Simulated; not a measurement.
F2+, 7 electrons, occupied as [He] 2s1 2p3 3p1 (not the ground configuration).

All-electron calculation, non-relativistic Kohn-Sham, XLYP, spin-unpolarised, spherical densities, point nucleus. Program: a radial shooting solver on a logarithmic mesh with Libxc functionals.

Energy parts (eV):
total: -2598.205
kinetic: 2593.534
electron-nucleus: -5880.532
Hartree: 925.119
exchange-correlation: -236.326

Orbitals (lengths in bohr, moments of r in powers of bohr; r(max) is where P^2 peaks; r(90%) holds 90 % of the orbital's charge):
| orbital | occ. | eigenvalue (eV) | r(90%) | <r^2> | <1/r> | r(max) |
|---|---|---|---|---|---|---|
| 1s | 2 | -728.8690 | 0.315 | 0.04189 | 8.627 | 0.1144 |
| 2s | 1 | -79.8709 | 1.39 | 0.9348 | 1.643 | 0.7209 |
| 2p | 3 | -61.5133 | 1.40 | 0.8835 | 1.549 | 0.6273 |
| 3p | 1 | -15.7527 | 4.39 | 9.894 | 0.4667 | 2.592 |

The highest occupied level is 3p at -15.753 eV. Virial ratio -V/T = 2.00180. Summed over all electrons, <r^2> = 13.56 bohr^2, which gives a Langevin (diamagnetic) susceptibility term of -10.7 x 10^-6 cm^3/mol. The electron density at the nucleus is 443.4 e/bohr^3.

Cost: the run behind this needed 0.04 s on one thread (processor not recorded).
